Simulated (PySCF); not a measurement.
C$_{4}$H$_{6}$, triplet, at a GFN2-xTB geometry (a higher spin typed on purpose: for a closed-shell molecule this is an excited state); M062X/6-31G*, ddCOSMO(dichloromethane) (PySCF).

The PySCF input:
```python
from pyscf import gto, scf, dft, solvent

mol = gto.Mole()
mol.atom = '''
    C     1.752156    0.251476   -0.687494
    C     0.650724   -0.063023    0.174551
    C    -0.687601    0.059309   -0.164420
    C    -1.725363   -0.245536    0.671225
    H     2.197628    1.231536   -0.690199
    H     2.198931   -0.497077   -1.319184
    H     0.876362   -0.427372    1.176344
    H    -0.915441    0.421177   -1.159399
    H    -2.747596   -0.133189    0.360350
    H    -1.549378   -0.608430    1.668917
'''
mol.basis = '6-31g*'
mol.charge = 0
mol.spin = 2
mol.verbose = 4
mol.build()

mf = dft.UKS(mol)
mf.xc = 'm062x'
mf = mf.ddCOSMO()
mf.with_solvent.eps = 8.93
mf.kernel()
```

What the program printed (banner, timings and long lists left out):

```
PySCF version 2.14.0

[INPUT] verbose = 4
[INPUT] num. atoms = 10
[INPUT] num. electrons = 30
[INPUT] charge = 0
[INPUT] spin (= nelec alpha-beta = 2S) = 2
[INPUT] symmetry False subgroup None
[INPUT] Mole.unit = angstrom
[INPUT] Symbol           X                Y                Z      unit          X                Y                Z       unit  Magmom
[...]
nuclear repulsion = 102.942628428213
number of shells = 36
number of NR pGTOs = 132
number of NR cGTOs = 68
basis = 6-31g*
ecp = {}

******** <class 'pyscf.solvent._attach_solvent.ddCOSMOUKS'> ********
method = ddCOSMOUKS
initial guess = minao
damping factor = 0
level_shift factor = 0
DIIS = <class 'pyscf.scf.diis.CDIIS'>
diis_start_cycle = 1
diis_space = 8
diis_damp = 0
SCF conv_tol = 1e-09
SCF conv_tol_grad = None
SCF max_cycles = 50
direct_scf = True
direct_scf_tol = 1e-13
number electrons alpha = 16  beta = 14
XC library pyscf.dft.libxc version 7.1.2
    S. Lehtola, C. Steigemann, M. J. T. Oliveira, and M. A. L. Marques,  SoftwareX 7, 1–5 (2018)
XC functionals = m062x
    Y. Zhao and D. G. Truhlar,  Theor. Chem. Acc. 120, 215 (2008)
    Y. Zhao and D. G. Truhlar,  Theor. Chem. Acc. 120, 215 (2008)
radial grids:
    Treutler-Ahlrichs [JCP 102, 346 (1995); DOI:10.1063/1.469408] (M4) radial grids

becke partition: Becke, JCP 88, 2547 (1988); DOI:10.1063/1.454033
pruning grids: <function nwchem_prune>
grids dens level: 3
symmetrized grids: False
atomic radii adjust function: <function treutler_atomic_radii_adjust>
small_rho_cutoff = 0
******** <class 'pyscf.solvent.ddcosmo.ddCOSMO'> ********
lebedev_order = 17 (110 grids per sphere)
lmax = 6
eta = 0.1
eps = 8.93
frozen = False
equilibrium_solvation = False
radial grids:
    Treutler-Ahlrichs [JCP 102, 346 (1995); DOI:10.1063/1.469408] (M4) radial grids

becke partition: Becke, JCP 88, 2547 (1988); DOI:10.1063/1.454033
pruning grids: <function nwchem_prune>
grids dens level: 3
symmetrized grids: False
atomic radii adjust function: <function treutler_atomic_radii_adjust>
Set gradient conv threshold to 3.16228e-05
tot grids = 115320
tot grids = 115320
ddCOSMO E_diel = -9.05050434366092e-05
Solvent Energy = -9.05050434366092e-05
init E= -156.302188892723

ddCOSMO E_diel = -0.00240981352218629
Solvent Energy = -0.00240981352218629
cycle= 1 E= -155.786265898538  delta_E= 0.516  |g|= 0.159  |ddm|= 2.01
ddCOSMO E_diel = -0.00112816464724218
Solvent Energy = -0.00112816464724218
cycle= 2 E= -155.803197833202  delta_E= -0.0169  |g|= 0.0886  |ddm|= 0.264
ddCOSMO E_diel = -0.0016034247986093
Solvent Energy = -0.0016034247986093
cycle= 3 E= -155.807943265858  delta_E= -0.00475  |g|= 0.0294  |ddm|= 0.108
ddCOSMO E_diel = -0.00151003179019949
Solvent Energy = -0.00151003179019949
cycle= 4 E= -155.80877240949  delta_E= -0.000829  |g|= 0.0139  |ddm|= 0.048
ddCOSMO E_diel = -0.0014863744699723
Solvent Energy = -0.0014863744699723
cycle= 5 E= -155.808950869033  delta_E= -0.000178  |g|= 0.00504  |ddm|= 0.0183
ddCOSMO E_diel = -0.00148461905881373
Solvent Energy = -0.00148461905881373
cycle= 6 E= -155.809001327063  delta_E= -5.05e-05  |g|= 0.00174  |ddm|= 0.0132
ddCOSMO E_diel = -0.00147880989945362
Solvent Energy = -0.00147880989945362
cycle= 7 E= -155.80900494934  delta_E= -3.62e-06  |g|= 0.000813  |ddm|= 0.00318
ddCOSMO E_diel = -0.00147882862823158
Solvent Energy = -0.00147882862823158
cycle= 8 E= -155.809005779193  delta_E= -8.3e-07  |g|= 0.000243  |ddm|= 0.00146
ddCOSMO E_diel = -0.00147845240915521
Solvent Energy = -0.00147845240915521
cycle= 9 E= -155.809005905728  delta_E= -1.27e-07  |g|= 0.000125  |ddm|= 0.000589
ddCOSMO E_diel = -0.00147838510220809
Solvent Energy = -0.00147838510220809
cycle= 10 E= -155.809005949099  delta_E= -4.34e-08  |g|= 6.63e-05  |ddm|= 0.000328
ddCOSMO E_diel = -0.00147835260552725
Solvent Energy = -0.00147835260552725
cycle= 11 E= -155.809005968983  delta_E= -1.99e-08  |g|= 3.41e-05  |ddm|= 0.00026
ddCOSMO E_diel = -0.00147828922722979
Solvent Energy = -0.00147828922722979
cycle= 12 E= -155.809005976846  delta_E= -7.86e-09  |g|= 1.05e-05  |ddm|= 0.000231
ddCOSMO E_diel = -0.00147827765780513
Solvent Energy = -0.00147827765780513
cycle= 13 E= -155.809005977431  delta_E= -5.86e-10  |g|= 3.17e-06  |ddm|= 6.74e-05
ddCOSMO E_diel = -0.00147826650909821
Solvent Energy = -0.00147826650909821
Extra cycle  E= -155.809005977448  delta_E= -1.68e-11  |g|= 1.88e-06  |ddm|= 6.59e-06
converged SCF energy = -155.809005977448  <S^2> = 2.0310237  2S+1 = 3.0206116
```
